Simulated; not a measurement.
Program: an electronic-structure code. Geometries: PBE0-D4/def2-TZVP. ΔE: electronic, gas phase. CBS: MP2 limit from def2 TZ/QZ plus the TZ coupled-cluster correction, frozen cores. Functionals use def2-TZVPP. B3LYP here is the variant with VWN-RPA as its local correlation; programs differ in this. One conformer a species, not always the lowest.

Reaction (cleavage of the Si–Al bond): `F[SiH2][AlH][NH][SiH3]` + `CN[SiH2]F` → `CN([SiH2]F)[SiH2]F` + `[AlH2][NH][SiH3]`

Task: Is it downhill or uphill in electronic energy at CCSD(T)/CBS, and by how much? (An estimate is asked.)

Result: the program gave: Downhill: ΔE = -82.4 kJ/mol.

Task: What do these levels give: r2SCAN-D4, B3LYP-D4, MP2/def2-TZVPP, MP2/def2-QZVPP, SCS-MP2/def2-QZVPP, CCSD/CBS(def2)? (Best estimate.)

Result: Computed: r2SCAN-D4 -76.6, B3LYP-D4 -77.4, MP2/def2-TZVPP -93.7, MP2/def2-QZVPP -93.3, SCS-MP2/def2-QZVPP -91.4, CCSD/CBS(def2) -82.1 kJ/mol.

Largest T1 diagnostic among the species: 0.012.

From PBE to PBE0 (25 % exact exchange), in def2-TZVPP and without D4, ΔE moves by −6.8 kJ/mol. The D4 term adds −5.3 kJ/mol with B3LYP and −2.5 kJ/mol with PBE0; it sums over pairs of atoms, weighted by their polarisabilities, and B3LYP, whose exchange is more repulsive, gets the larger term.

Wall-clock times of runs on species here: PBE0-D4/def2-TZVP vibrational analysis (2 runs), 92 s to 3.2 min each. They ran on 2 threads of AMD EPYC 7R13 or Arm Neoverse V1. Shared hosts; development build.
